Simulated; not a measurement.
Species: Er3+. Configuration: [Kr] 4d10 4f12 5s1 5p6 (not the ground configuration).

All-electron calculation, Dirac Kohn-Sham, PBE, spin-unpolarised, spherical densities, point nucleus; open shells are shared between the two j in proportion to 2j + 1. Program: a radial shooting solver on a logarithmic mesh with Libxc functionals.

Energy parts (eV):
total: -356369.51
kinetic: 393412.42
electron-nucleus: -879942.66
Hartree: 137737.38
exchange-correlation: -7576.65

Orbitals (lengths in bohr, moments of r in powers of bohr; <r^-3> diverges for s and p1/2):
1s1/2: occ. 2; eigenvalue (eV) -57339.70; <r^4> 8.640e-07; <r^2> 0.0005677
2s1/2: occ. 2; eigenvalue (eV) -9652.104; <r^4> 0.0001337; <r^2> 0.008773
2p1/2: occ. 2; eigenvalue (eV) -9194.057; <r^4> 0.00008188; <r^2> 0.006329
2p3/2: occ. 4; eigenvalue (eV) -8277.062; <r^4> 0.0001118; <r^2> 0.007548; <r^-3> 12190
3s1/2: occ. 2; eigenvalue (eV) -2185.298; <r^4> 0.005074; <r^2> 0.05792
3p1/2: occ. 2; eigenvalue (eV) -1984.500; <r^4> 0.004555; <r^2> 0.05361
3p3/2: occ. 4; eigenvalue (eV) -1791.880; <r^4> 0.005743; <r^2> 0.06045; <r^-3> 2659
3d3/2: occ. 4; eigenvalue (eV) -1448.873; <r^4> 0.004038; <r^2> 0.04762; <r^-3> 452.6
3d5/2: occ. 6; eigenvalue (eV) -1406.774; <r^4> 0.004337; <r^2> 0.04952; <r^-3> 395.6
4s1/2: occ. 2; eigenvalue (eV) -454.9363; <r^4> 0.1242; <r^2> 0.2919
4p1/2: occ. 2; eigenvalue (eV) -374.7344; <r^4> 0.1395; <r^2> 0.3051
4p3/2: occ. 4; eigenvalue (eV) -331.4771; <r^4> 0.1766; <r^2> 0.3431; <r^-3> 597.3
4d3/2: occ. 4; eigenvalue (eV) -199.5915; <r^4> 0.2462; <r^2> 0.3879; <r^-3> 86.97
4d5/2: occ. 6; eigenvalue (eV) -191.7385; <r^4> 0.2659; <r^2> 0.4030; <r^-3> 74.68
5s1/2: occ. 1; eigenvalue (eV) -81.1861; <r^4> 4.361; <r^2> 1.719
5p1/2: occ. 2; eigenvalue (eV) -59.0591; <r^4> 7.039; <r^2> 2.146
5p3/2: occ. 4; eigenvalue (eV) -53.3023; <r^4> 9.184; <r^2> 2.452; <r^-3> 78.46
4f5/2: occ. 5.14286; eigenvalue (eV) -33.3874; <r^4> 1.823; <r^2> 0.8094; <r^-3> 11.10
4f7/2: occ. 6.85714; eigenvalue (eV) -32.2793; <r^4> 1.993; <r^2> 0.8421; <r^-3> 10.60
5d3/2: occ. 0; eigenvalue (eV) -25.2518; <r^4> 40.59; <r^2> 4.955; <r^-3> 5.828
5d5/2: occ. 0; eigenvalue (eV) -24.7370; <r^4> 43.69; <r^2> 5.150; <r^-3> 4.968
6s1/2: occ. 0; eigenvalue (eV) -23.6699; <r^4> 135.3; <r^2> 9.789

The highest occupied level is 4f7/2 at -32.279 eV. Summed over all electrons, <r^2> = 33.31 bohr^2, which gives a Langevin (diamagnetic) susceptibility term of -26.4 x 10^-6 cm^3/mol. The density falls to 0.001 e/bohr^3 at r = 3.18 bohr.

The calculation behind this took 0.2 s on one thread (processor not recorded).
